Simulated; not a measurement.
Reactions of `C=N[SiH2][TeH]`.

Isolated molecules relaxed with PBE0-D4/def2-TZVP; ΔE leaves out vibrations. CBS: MP2 limit from def2 TZ/QZ plus the TZ coupled-cluster correction, frozen cores. This one scheme is used for every species, atoms too. No spin–orbit coupling; open shells (•) take unrestricted orbitals. Spin–orbit coupling would lower the free atoms: a little for C, Si; strongly for Te. Elements past krypton have def2 core potentials. Bonds to In, Te are less sure, by a few kJ/mol each and by 10 to 20 or more in all where they break to atoms, as the def2 sets lack core-valence functions. Each species was taken in one conformer, which may not be the lowest.

Order these by ΔE at CCSD(T)/CBS, lowest first. (An estimate is asked.)
A. `C=N[SiH2][TeH]` + `CN[SiH2]CCl` → `ClC[SiH2][TeH]` + `C=N[SiH2]NC`
B. `C=N[SiH2][TeH]` + `CC[SiH2]O` → `C=N[SiH2]C` + `O[SiH2]C[TeH]`
C. `C=N[SiH2][TeH]` + `B1CN1` → `C=N[SiH2]N1BC1` + H₂Te
D. `C=N[SiH2][TeH]` + CH₄ → `C[SiH2][TeH]` + `C=N`
E. `C=N[SiH2][TeH]` → `N=C[Te][SiH3]`
F. `C=N[SiH2][TeH]` → C• + 5 H• + N• + Si• + Te•
G. `C=N[SiH2][TeH]` + H₂O → `O[SiH2][TeH]` + `C=N`
H. `C=N[SiH2][TeH]` + `[CH3][In]([NH2])[CH]=O` → `[CH3][In]([NH2])[SiH2][TeH]` + `C=NC=O`

G (-10.0 kcal/mol), H (-7.6 kcal/mol), C (-2.3 kcal/mol), A (0.0 kcal/mol), B (+9.0 kcal/mol), D (+11.7 kcal/mol), E (+15.8 kcal/mol), F (+707.1 kcal/mol).

Largest T1 diagnostic: 0.016, for `C=NC=O`.

Wall-clock times of runs on species here: PBE0-D4/def2-TZVP vibrational analysis (12 runs), 0.8 s to 3.1 min each. They ran on 2 to 4 threads of various AMD EPYC, Arm Neoverse and Intel Xeon processors (where recorded), plus one NVIDIA H100 GPU for one of the runs. Some shared hosts and GPUs; development build.
